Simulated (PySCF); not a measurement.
Here is a job for PySCF.
```python
from pyscf import gto, scf, dft, solvent

mol = gto.M(
    atom='''
B    -0.50925709    0.20412371   -0.61526094
H    -1.25522314   -0.26241408   -1.38164238
O    -0.32606275    1.51631569   -0.63802988
H     0.28104137    1.92771857   -0.01989709
S     0.31777304   -0.92421771    0.52429392
H     1.04460049   -0.02896512    1.19338047
''',
    basis='6-31+g*',
    verbose=3,
)

mf = dft.RKS(mol)
mf.xc = 'pbe0'
mf = mf.PCM()
mf.with_solvent.method = 'C-PCM'
mf.with_solvent.eps = 19.264
mf.kernel()
```

Task: What does this run give for the dipole moment, total energy?

Result: 
```
Quantity              Value
-------------  ------------
dipole moment        3.08 D
total energy   -499.8687 Eh
```

Task: Roughly what does it cost on one core?

Result: about 11 core-seconds (a rough figure).
